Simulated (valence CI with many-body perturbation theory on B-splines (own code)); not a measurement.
Results of a calculation; reference values are marked as such.
**Fr⁵⁴⁺: what the settings do**

Method: relativistic CI+MBPT: five valence electrons over a frozen Dirac-Fock core [Ar] 3d10, radial functions for each j: 6 s, 6 p, 5 d, 3 f, 1 g, with the one-electron correlation potential Σ1 (screened to all orders), the two-electron term Σ2, the three-electron term Σ3, Breit, model QED; selected single and double excitations, second order for the rest, scaled by the run's own slope (own B-spline code, finite nucleus).

No measured spectrum was set against this ion. As an estimate, large intervals hold to a few tenths of a per cent, small ones and those within an open d or f shell to about a per cent. Among the levels kept, up to 390 cm⁻¹ of a level comes from second order outside the variational space, and about a tenth of that is noise between levels of different J, which matters for small intervals.

The reference run has the lowest level (4s^2 4p1/2^2 4p3/2) J=3/2 and an ionisation energy of 3259.32 eV. Its largest variational space holds 10000 state functions.

Levels are named by their leading jj configuration (3d3/2^4 stands for four electrons in 3d with j = 3/2), which in mixed levels can hold well under half, so a name can repeat and another be missing. Letters in brackets count levels of one name in rising energy.

Changed runs:
A. orbitals per symmetry with explicit Σ2 and valence Breit (the others get mean screening factors) 5 → 2
B. logarithmic knot step 0.27 → 0.2
C. factor on the speed of light 1 → 100; QED terms on → off; orbitals per symmetry with explicit Σ2 and valence Breit (the others get mean screening factors) 5 → 7
D. start configuration 4s2 4p3 → 4s2 5p3 (bad on purpose)

Excitation energies of the reference run in cm⁻¹, and shifts in cm⁻¹:

```csv
Level,Reference,A,B
(4s^2 4p1/2^2 4d3/2) J=3/2,1624140,-54,+1.6
(4s^2 4p1/2 4p3/2^2) J=3/2,1776010,+54,+0.4
(4s^2 4p1/2 4p3/2^2) J=5/2,1830810,+53,+0.4
(4s^2 4p1/2 4p3/2^2) J=1/2,1901220,+81,+0.4
(4s^2 4p1/2^2 4d5/2) J=5/2,2079010,-22,+2.1
(4s 4p1/2^2 4p3/2^2) J=5/2,2857370,+16,+0.6
(4s 4p1/2^2 4p3/2^2) J=1/2,3012060,+51,+0.7
(4s 4p1/2^2 4p3/2^2) J=3/2,3028000,+33,+0.9
(4s^2 4p1/2 4p3/2 4d3/2) J=5/2 [a],3389950,-13,+2.0
(4s^2 4p1/2 4p3/2 4d3/2) J=3/2 [a],3397580,-6.9,+2.0
(4s^2 4p1/2 4p3/2 4d3/2) J=1/2 [a],3398350,-4.9,+2.0
(4s^2 4p1/2 4p3/2 4d3/2) J=7/2,3447070,-14,+2.1
Ionisation energy (eV),3259.32,+0.034,+0.0011
```

Run C ends with another lowest level, (4s^2 4p1/2 4p3/2^2) J=3/2, and an ionisation energy of 3210.33 eV.

Run D: It gave no result: the start configuration must fill the lowest shells above the core. The program said: "5p is not the lowest shell of its kind above the core".

Time and hardware: 4 of the runs behind this took 29 to 39 s of wall time each, on one thread of Arm Neoverse V2. The hosts were shared with other jobs.
